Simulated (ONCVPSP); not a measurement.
What one change does to a pseudopotential (Pa, ONCV)

* Element: Pa
* Generator: ONCVPSP 4.0.1
* Type: optimised norm-conserving Vanderbilt (ONCV)
* Functional: PW91
* Relativity: fully relativistic
* Frozen core: [Xe] 4f14 5d10
* Valence charge: 13
* Reference configuration: 5f2 6s2 6p6 6d1 7s2
* Partial waves: 6s+7s: rc 2.10 bohr, ncon 4, nbas 8, qcut 5.3 1/bohr, 2 projectors; 6p: rc 2.35 bohr, ncon 4, nbas 8, qcut 7 1/bohr, 1 projector; 6d: rc 2.60 bohr, ncon 3, nbas 7, qcut 4.2 1/bohr, 2 projectors, debl 0.6 Ha; 5f: rc 1.65 bohr, ncon 3, nbas 7, qcut 10.7 1/bohr, 2 projectors, debl 1.3 Ha
* Local potential: polynomial inside 1.15 bohr (lpopt 5, dvloc0 4 Ha)
* Core correction: polynomial model core, fcfact 0.4

Open shells are filled in proportion to 2j + 1.

Change: f: rc 2.32.

Cutoffs: the cutoffs (Ha) at which the residual kinetic energy of the hardest occupied pseudo-wave falls to 1 and 0.1 mHa per electron; they do not see the model core or the augmentation charge, which bear on the density cutoff. Errors are all-electron minus pseudo energies relative to the spin-unpolarised reference configuration.

Predict the effect on cutoff, ghosts and configuration errors.

The potential gets softer (41 Ha and 46 Ha → 29 Ha and 33 Ha); both files keep a bound ghost (p, s); of the 3 tests that both files solve, the error grows in 1 and shrinks in 0 by more than 15 % and 0.3 meV (median size 1.4 → 2.0 meV). A larger radius leaves more room for a smooth pseudo-wave, so fewer plane waves are needed.

| quantity | base | changed |
| --- | --- | --- |
| cutoff, loose | 41 Ha | 29 Ha |
| cutoff, tight | 46 Ha | 33 Ha |
| loose cutoff by channel | s 11 Ha, p 14 Ha, d 4.6 Ha, f 41 Ha | s 11 Ha, p 14 Ha, d 4.6 Ha, f 29 Ha |
| bound ghosts | s, p3/2, p1/2 | s, p3/2, p1/2 |
| GHOST(+) flags under 300 eV | d5/2 at 57.6 eV, d3/2 at 69.9 eV | d5/2 at 57.6 eV, d3/2 at 69.9 eV |
| tests with a reliable result | 3 of 4 | 3 of 4 |
| error for 5f2 6s2 6p6 6d1 7s1, meV [ΔE 6.64 eV] | -0.1 | -0.2 |
| error for 5f2 6s2 6p6 6d1 7s0, meV [ΔE 18.50 eV] | -1.4 | -2.0 |
| error for 5f2 6s2 6p5 6d1 7s2, meV [ΔE 27.41 eV] | -8.2 | -9.4 |
| s: phases at 2.13 bohr within 0.05 rad from the reference energy up to (Ha; the scan ends near 5) | to the end of the scan | to the end of the scan |
| p3/2: phases at 2.39 bohr within 0.05 rad from the reference energy up to (Ha; the scan ends near 5) | n/a | n/a |
| p1/2: phases at 2.39 bohr within 0.05 rad from the reference energy up to (Ha; the scan ends near 5) | 0.9 | 0.9 |
| d5/2: phases at 2.64 bohr within 0.05 rad from the reference energy up to (Ha; the scan ends near 5) | 1.8 | 1.8 |
| d3/2: phases at 2.64 bohr within 0.05 rad from the reference energy up to (Ha; the scan ends near 5) | 1.9 | 1.9 |
| rms error of d²Exc/dni dnj with the model core, mHa | 2.37 | 2.68 |

 A true bound ghost makes a file unfit for plane-wave use even where its test errors are small: the radial tests pick states by their node count and pass the ghost by.

Cost: of two timed runs behind this, the shorter took 9.5 s of wall time and the longer 9.6 s, on one thread (processor not recorded).
